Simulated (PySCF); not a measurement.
# Basis-set dependence of population analyses: `CC(C)(C)[N+](=O)[O-]`

Compound: C₄H₉NO₂.
Numbering: `[CH3:1][C:2]([CH3:3])([CH3:4])[N+:5](=[O:6])[O-:7]` (hydrogens: H8, H9, H10 on C1; H11, H12, H13 on C3; H14, H15, H16 on C4)

PBE0 throughout (PySCF), one geometry, spherical d and f functions. Geometry: PBE0-D3(BJ)/def2-SVP; no solvent, vibrations or thermal averaging. Atoms taken as equivalent share a column and are averaged.

Mulliken charges (e):

| basis | functions | C1/C3/C4 | C2 | N5 | O6/O7 | H8 (×9) |
| --- | --- | --- | --- | --- | --- | --- |
| pcSseg-0 | 81 | -0.511 | -0.363 | +0.264 | -0.305 | +0.249 |
| cc-pVDZ | 143 | +0.016 | -0.316 | +0.261 | -0.248 | +0.056 |
| def2-SVP | 143 | +0.021 | -0.331 | +0.240 | -0.244 | +0.057 |
| aug-cc-pVDZ | 242 | +1.167 | -2.683 | +0.995 | -0.720 | -0.042 |
| def2-TZVP | 271 | -0.368 | +0.019 | +0.445 | -0.305 | +0.139 |

IAO charges (e):

```tsv
basis	functions	C1/C3/C4	C2	N5	O6/O7	H8 (×9)
pcSseg-0	81	-0.423	+0.080	+0.482	-0.348	+0.156
cc-pVDZ	143	-0.419	+0.108	+0.554	-0.379	+0.150
def2-SVP	143	-0.408	+0.105	+0.555	-0.381	+0.147
aug-cc-pVDZ	242	-0.428	+0.110	+0.568	-0.392	+0.154
def2-TZVP	271	-0.430	+0.107	+0.571	-0.392	+0.155
```

Some averages cover members that differ in this geometry, most widely: C1/C3/C4, Mulliken in aug-cc-pVDZ +1.096 to +1.208; H8 (×9), Mulliken in aug-cc-pVDZ -0.104 to -0.004; C1/C3/C4, Mulliken in def2-TZVP -0.385 to -0.333; H8 (×9), Mulliken in def2-TZVP +0.123 to +0.159 e.

Which scheme is steadiest as the basis changes?

Largest range over the bases for any column: IAO 0.09 e, Mulliken 2.70 e. IAO charges move least and Mulliken charges most, counted in e.

How much do the charges still move between the two largest bases, aug-cc-pVDZ and def2-TZVP?

At most, over all atoms: Mulliken 2.702 e, IAO 0.002 e.

What do the same runs give for the total energy, the frontier levels and the dipole moment?

| basis | energy (Eh) | HOMO (eV) | LUMO (eV) | μ (D) |
| --- | --- | --- | --- | --- |
| pcSseg-0 | -361.6756 | -8.48 | -1.72 | 3.98 |
| cc-pVDZ | -362.5800 | -8.17 | -1.22 | 3.53 |
| def2-SVP | -362.2892 | -8.31 | -1.37 | 3.64 |
| aug-cc-pVDZ | -362.6082 | -8.48 | -1.61 | 3.78 |
| def2-TZVP | -362.6969 | -8.47 | -1.52 | 3.72 |

The dipole is fixed by the density alone, so its range of 0.45 D shows that the density itself changes with the basis, not only its division among atoms.

Wall times with 16 atoms in the input: PBE0/pcSseg-0 NMR shielding, 7.9 s; PBE0/def2-SVP NMR shielding, 15 s; PBE0/cc-pVDZ NMR shielding, 16 s; PBE0/aug-cc-pVDZ NMR shielding, 34 s; PBE0/def2-TZVP NMR shielding, 41 s. They ran on one thread of Arm Neoverse V1. The times give a sense of scale, and aren't a controlled comparison. The hosts were shared, so the times are rough.
